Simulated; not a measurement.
System: (E)-1,3,3,3-tetrafluoroprop-1-ene, C3H2F4, net charge 0, singlet state. 
Structure (B3LYP-D3(BJ)/def2-TZVP minimum search):
SMILES: F/C=C/C(F)(F)F
```xyz
9

F      2.8496    -0.0447     0.0189
C      1.5647    -0.4097    -0.0039
C      0.5962     0.4864     0.0224
C     -0.8388     0.0938    -0.0026
F     -1.4739     0.6229    -1.0706
F     -1.4896     0.5425     1.0925
F     -1.0159    -1.2415    -0.0535
H      1.4325    -1.4819    -0.0448
H      0.8035     1.5466     0.0633
```

Total electronic energies in hartree. Cores are frozen in the correlated levels unless marked. Spin-orbit coupling is left out. Non-relativistic. Basis-set limits of correlation are two-point, X^-3; Hartree-Fock from the larger set. [CCSD(T)-MP2]/basis is that difference in the basis named.

```csv
level,program,energy (Eh)
RI-HF/cc-pVQZ,unnamed code,-512.74015
revPBE-D4/def2-TZVPD,unnamed code + dftd4,-514.95479
B3LYP-D3(BJ)/def2-TZVPD,unnamed code + dftd3,(withheld)
PBE0-D3(BJ)/def2-TZVP,unnamed code + dftd3,-514.58919
PBE0-D3(BJ)/def2-TZVPD,unnamed code + dftd3,-514.59185
BHLYP/def2-TZVPD,unnamed code,-514.88420
CAM-B3LYP-D3(BJ)/def2-TZVPD,unnamed code + dftd3,(withheld)
wB97X-V/def2-TZVPD,unnamed code,-514.93679
B2GP-PLYP-D3(BJ)/def2-TZVPD,unnamed code + dftd3,-514.71088
B2PLYP-D3(BJ)/def2-TZVPD,unnamed code + dftd3,-514.79757
MP2/STO-3G,unnamed code,-505.71876
MP2/6-31G,unnamed code,-513.07521
MP2/aug-cc-pVTZ,unnamed code,-514.20800
MP2/cc-pwCVTZ,unnamed code,-514.20393
"MP2/CBS(cc-pVTZ,cc-pVQZ)",unnamed code,-514.4227
SCS-MP2/6-31G,unnamed code,-513.05593
SCS-MP2/cc-pVDZ,unnamed code,-513.61922
SCS-MP2/cc-pVTZ,unnamed code,-514.12893
CCSD(T)/STO-3G,unnamed code,-505.78204
CCSD(T)/cc-pVDZ,unnamed code,-513.71508
CCSD(T)/aug-cc-pVQZ,unnamed code,-514.41124
"RI-MP2/CBS(aug-cc-pVTZ,aug-cc-pVQZ)+[CCSD(T)-MP2]/aug-cc-pVDZ",unnamed code,-514.4917
"CCSD(T)/CBS(aug-cc-pVTZ,aug-cc-pVQZ)",unnamed code,-514.4845
```

What belongs in the gaps?


- B3LYP-D3(BJ)/def2-TZVPD, energy (Eh): -515.11153
- CAM-B3LYP-D3(BJ)/def2-TZVPD, energy (Eh): -514.96063
